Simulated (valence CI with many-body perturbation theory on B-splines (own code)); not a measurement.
Rn3+: electric-dipole lines

Computed by relativistic CI+MBPT: five valence electrons over a frozen Dirac-Fock core [Xe] 4f14 5d10, radial functions for each j: 11 s, 11 p, 10 d, 8 f, 5 g, 2 h, with the one-electron correlation potential Σ1 (screened to all orders), the two-electron term Σ2, the three-electron term Σ3, Breit, model QED; selected single and double excitations, second order for the rest, scaled by the run's own slope (own B-spline code, finite nucleus).

No measured spectrum was set against this ion. As an estimate, levels hold to about 250 cm⁻¹ or 0.2 % of their energy and the worst to 1 %, as in measured heavy ions of charge 2 to 7; those with d or f electrons hold less well. Among the levels kept, up to 2600 cm⁻¹ of a level comes from second order outside the variational space, and about a tenth of that is noise between levels of different J, which matters for small intervals.

Lines 201 to 250 of 597 in falling wavelength, among levels below 32.541 eV, chosen from the strongest by gf and those to the six lowest levels. Wavelengths and rates use the calculated energies, so an error of 300 cm⁻¹ moves a line at 3127 Å by 0.94 % and its rate by three times that or more. Electric multipoles are in the length gauge, E1 and E2 with the static RPA response of the core. Weak lines are less certain than strong ones. Lines between different terms over intervals too small for the method are left out, as are lines whose strength nearly cancels. Where a level lies close to another of its J and parity, the split of strength between their lines is uncertain. The highest levels of a list are the least certain.

Levels are named by their leading jj configuration (3d3/2^4 stands for four electrons in 3d with j = 3/2), which in mixed levels can hold well under half, so a name can repeat and another be missing. Letters in brackets count levels of one name in rising energy.

```csv
λ vac (Å),Upper,Lower,A (s⁻¹),S (a.u.)
3127,(6s^2 6p3/2^2 7p1/2) J=5/2,(6s^2 6p3/2^2 6d3/2) J=7/2,1.48e+08,1.34e+01
3096,(6s^2 6p3/2^2 7p3/2) J=3/2 [a],(6s^2 6p3/2^2 6d3/2) J=3/2 [b],5.41e+07,3.17e+00
3078,(6s^2 6p3/2^2 7p1/2) J=3/2,(6s^2 6p3/2^2 7s) J=3/2,9.43e+07,5.43e+00
3056,(5f7/2 6s^2 6p3/2^2) J=11/2,(6s^2 6p3/2^2 6d5/2) J=9/2,1.19e+08,2.02e+01
3049,(6s^2 6p3/2^2 7p1/2) J=5/2,(6s^2 6p3/2^2 7s) J=3/2,4.52e+07,3.80e+00
3032,(5f5/2 6s^2 6p3/2^2) J=5/2 [b],(6s^2 6p3/2^2 6d3/2) J=3/2 [b],5.12e+07,4.23e+00
3027,(5g9/2 6s^2 6p1/2^2) J=9/2,(5f5/2 6s^2 6p1/2 6p3/2) J=7/2 [b],3.76e+07,5.15e+00
3018,(6s^2 6p1/2 6p3/2 7p3/2) J=3/2 [b],(6s 6p1/2 6p3/2^3) J=3/2 [a],5.10e+07,2.77e+00
3006,(6s^2 6p3/2^2 7p1/2) J=3/2,(6s^2 6p3/2^2 7s) J=5/2,2.38e+08,1.28e+01
3004,(6s^2 6p1/2 6p3/2 7p1/2) J=3/2 [c],(6s^2 6p1/2 6p3/2 7s) J=5/2 [b],1.34e+08,7.18e+00
2995,(5f7/2 6s^2 6p3/2^2) J=7/2 [b],(6s^2 6p3/2^2 6d5/2) J=5/2 [a],6.58e+07,6.98e+00
2988,(6s^2 6p1/2 6p3/2 8s) J=3/2 [b],(6s^2 6p1/2 6p3/2 7p3/2) J=1/2 [b],5.20e+07,2.74e+00
2987,(6s^2 6p3/2^2 7p1/2) J=1/2,(6s^2 6p3/2^2 6d3/2) J=3/2 [b],1.29e+08,3.38e+00
2979,(6s^2 6p3/2^2 7p1/2) J=5/2,(6s^2 6p3/2^2 7s) J=5/2,9.11e+07,7.13e+00
2969,(6s^2 6p1/2 6p3/2 7p3/2) J=3/2 [b],(6s^2 6p1/2 6p3/2 6d5/2) J=5/2 [b],6.03e+07,3.12e+00
2964,(5f7/2 6s^2 6p1/2 6p3/2) J=9/2 [a],(6s^2 6p1/2 6p3/2 6d5/2) J=7/2 [a],1.36e+08,1.75e+01
2958,(5f5/2 6s^2 6p3/2^2) J=7/2,(6s^2 6p3/2^2 6d5/2) J=7/2,2.78e+07,2.84e+00
2923,(5f7/2 6s^2 6p1/2 6p3/2) J=11/2,(6s^2 6p1/2 6p3/2 6d5/2) J=9/2,1.53e+08,2.26e+01
2909,(5f5/2 6s^2 6p1/2 6p3/2) J=7/2 [a],(6s^2 6p1/2 6p3/2 6d3/2) J=5/2,1.13e+08,1.09e+01
2907,(6s^2 6p1/2^2 7p3/2) J=3/2,(6s^2 6p1/2^2 6d5/2) J=5/2 [b],1.23e+08,5.95e+00
2904,(5f5/2 6s^2 6p1/2 6p3/2) J=9/2,(6s^2 6p1/2 6p3/2 6d3/2) J=7/2,1.12e+08,1.36e+01
2898,(5f5/2 6s^2 6p1/2 6p3/2) J=5/2 [a],(6s^2 6p1/2 6p3/2 6d3/2) J=3/2 [a],6.32e+07,4.55e+00
2871,(6s^2 6p1/2 6p3/2 7p3/2) J=5/2 [b],(6s 6p1/2 6p3/2^3) J=3/2 [a],3.09e+07,2.17e+00
2851,(6s^2 6p3/2^2 7p3/2) J=3/2 [a],(6s^2 6p3/2^2 6d5/2) J=5/2 [a],1.03e+08,4.71e+00
2835,(5f5/2 6s^2 6p1/2 6p3/2) J=7/2 [b],(6s^2 6p1/2 6p3/2 7s) J=5/2 [b],4.89e+07,4.40e+00
2794,(6s^2 6p3/2^2 7p3/2) J=3/2 [b],(6s^2 6p3/2^2 6d5/2) J=5/2 [b],6.12e+07,2.64e+00
2788,(6s^2 6p1/2 6p3/2 7d5/2) J=3/2 [a],(6s^2 6p1/2 6p3/2 7p3/2) J=5/2 [b],1.18e+08,5.06e+00
2783,(6s^2 6p1/2 6p3/2 8s) J=5/2,(6s^2 6p1/2 6p3/2 7p3/2) J=5/2 [b],1.06e+08,6.77e+00
2762,(6s^2 6p1/2^2 8d5/2) J=5/2,(6s^2 6p1/2 6p3/2 7p3/2) J=3/2 [b],4.11e+07,2.57e+00
2740,(6s^2 6p1/2 6p3/2 7p3/2) J=5/2 [b],(6s^2 6p1/2 6p3/2 6d5/2) J=7/2 [b],1.91e+08,1.17e+01
2732,(6s^2 6p1/2 6p3/2 8s) J=3/2 [b],(6s^2 6p1/2 6p3/2 7p3/2) J=5/2 [b],7.06e+07,2.84e+00
2731,(5f7/2 6s^2 6p3/2^2) J=5/2,(6s^2 6p3/2^2 7s) J=5/2,4.69e+07,2.83e+00
2724,(6s^2 6p1/2 6p3/2 7p1/2) J=1/2,(6s^2 6p1/2 6p3/2 6d3/2) J=3/2 [a],1.55e+08,3.09e+00
2721,(6s^2 6p1/2 6p3/2 7p1/2) J=1/2,(6s^2 6p1/2 6p3/2 6d3/2) J=1/2 [a],1.55e+08,3.07e+00
2719,(5f7/2 6s^2 6p3/2^2) J=7/2 [a],(6s^2 6p3/2^2 6d3/2) J=7/2,2.83e+07,2.25e+00
2708,(6s^2 6p1/2^2 8s) J=1/2,(6s^2 6p1/2^2 7p3/2) J=3/2,5.46e+08,1.07e+01
2707,(6s^2 6p1/2 6p3/2 8s) J=3/2 [a],(6s^2 6p1/2 6p3/2 7p3/2) J=3/2 [a],5.08e+07,1.99e+00
2680,(6s^2 6p1/2 6p3/2 7d5/2) J=5/2 [a],(6s^2 6p1/2 6p3/2 7p3/2) J=7/2,6.06e+07,3.45e+00
2680,(6s^2 6p1/2 6p3/2 8s) J=1/2,(6s^2 6p1/2 6p3/2 7p3/2) J=3/2 [a],1.18e+08,2.24e+00
2673,(6s^2 6p1/2^2 7f7/2) J=7/2,(6s^2 6p1/2^2 7d5/2) J=5/2,1.72e+08,1.29e+01
2671,(6s^2 6p1/2^2 7p1/2) J=1/2,(6s^2 6p1/2^2 6d3/2) J=3/2,3.60e+08,6.76e+00
2669,(6s^2 6p1/2^2 6g9/2) J=9/2,(6s^2 6p1/2^2 6f7/2) J=7/2,4.70e+07,4.41e+00
2644,(5f7/2 6s^2 6p1/2 6p3/2) J=7/2 [b],(6s^2 6p1/2 6p3/2 6d5/2) J=5/2 [a],7.98e+07,5.83e+00
2642,(5f5/2 6s^2 6p1/2 6p3/2) J=3/2,(6s^2 6p1/2 6p3/2 6d3/2) J=1/2 [a],9.54e+07,3.47e+00
2641,(5f5/2 6s^2 6p1/2^2) J=5/2,(6s^2 6p1/2^2 6d3/2) J=3/2,1.85e+08,1.01e+01
2639,(5f7/2 6s^2 6p1/2 6p3/2) J=5/2 [a],(6s^2 6p1/2 6p3/2 6d5/2) J=3/2 [a],1.14e+08,6.20e+00
2638,(5f7/2 6s^2 6p1/2^2) J=7/2,(6s^2 6p1/2^2 6d5/2) J=5/2 [a],1.26e+08,9.17e+00
2633,(6s^2 6p1/2 6p3/2 8s) J=3/2 [a],(6s^2 6p1/2 6p3/2 7p3/2) J=5/2 [a],3.68e+08,1.33e+01
2633,(6s^2 6p1/2 6p3/2 7p3/2) J=1/2 [b],(6s 6p1/2 6p3/2^3) J=3/2 [a],1.83e+08,3.29e+00
2632,(6s^2 6p3/2^2 7p3/2) J=3/2 [b],(6s^2 6p3/2^2 7s) J=1/2,1.72e+08,6.19e+00
```

Time and hardware: the calculation behind this took 11 min of wall time on one thread of Intel Xeon at 2.3 GHz. The host was shared with other jobs.
